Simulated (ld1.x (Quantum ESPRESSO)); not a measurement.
Building the ultrasoft potential for Fr (PBE, scalar-relativistic).

francium (Fr), ultrasoft, made with ld1.x (Quantum ESPRESSO) 7.5 (PBE, scalar-relativistic). Core [Rn], reference 6d0 7s0.5 7p0 (charge +0.5). Waves: 7s (bound): rcut 3.00, rcutus 3.50 bohr; 7s channel at 1.1 Ry: rcut 3.00, rcutus 3.50 bohr; 7p (bound, empty): rcut 3.20, rcutus 3.90 bohr; 7p channel at 0.5 Ry: rcut 3.20, rcutus 3.90 bohr; 6d (bound, empty): rcut 3.80, rcutus 4.25 bohr; 6d channel at 1 Ry: rcut 3.80, rcutus 4.25 bohr. Local part: all-electron potential smoothed inside 2.95 bohr (lloc = -1). Core correction: none. Augmentation charge: built from norm-conserving waves at rcut, not smoothed further.

All-electron outer shells of the reference configuration (PBE, scalar-relativistic, ld1.x):

```csv
shell,level (eV),outermost node (bohr),outermost maximum (bohr)
6p,-14.66,1.01,1.93
7s,-4.01,2.11,4.36
7p,-2.01,2.76,6.26
6d,-1.99,1.28,3.61
```

Q: Does this generation succeed?

A: No. ld1.x (Quantum ESPRESSO) 7.5 stopped with "run_pseudo: Errors in PS-KS equation": the pseudo-atom solver did not find the valence states with the expected number of nodes, which is the usual sign of a ghost state. Before that it printed "Warning: n=1, l=0 expected 0 nodes, found 1".

Cost: the calculation behind this lasted 0.59 s of wall time on one thread (processor not recorded).
